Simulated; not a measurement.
Task: Charge is removed step by step from the 7p level of neutral tennessine, starting from [Rn] 5f14 6d10 7s2 7p5. Code: a radial shooting solver on a logarithmic mesh with Libxc functionals. Model: scalar-relativistic Kohn-Sham, PBE, spin-unpolarised, spherical densities, finite nucleus; Fermi nuclear charge, rms radius 6.13 fm (estimated from 0.836 A^(1/3) + 0.57 fm). At the starting occupation the eigenvalue is -6.160 eV. Estimate the energy to remove one whole electron from this level, the eigenvalue at the end, and how far E(n) bends from a straight line.

Result: Delta-SCF 9.696 eV; final eigenvalue -13.390 eV; the deviation from the straight line is -0.904 eV at 0.5 electron removed, the largest on the grid computed. Slater's transition state (half an electron removed) gives 9.668 eV. Integrating minus the eigenvalue over the occupation (Janak's theorem) gives 9.703 eV. In this scalar-relativistic scheme the density is built from large components alone, so the theorem holds only approximately. The mean slope of the eigenvalue, de/dn, is 7.23 eV per electron.

Time and hardware: 5 timed runs behind this took 0.26 to 0.28 s of wall time each (median 0.27 s), on one thread (processor not recorded).
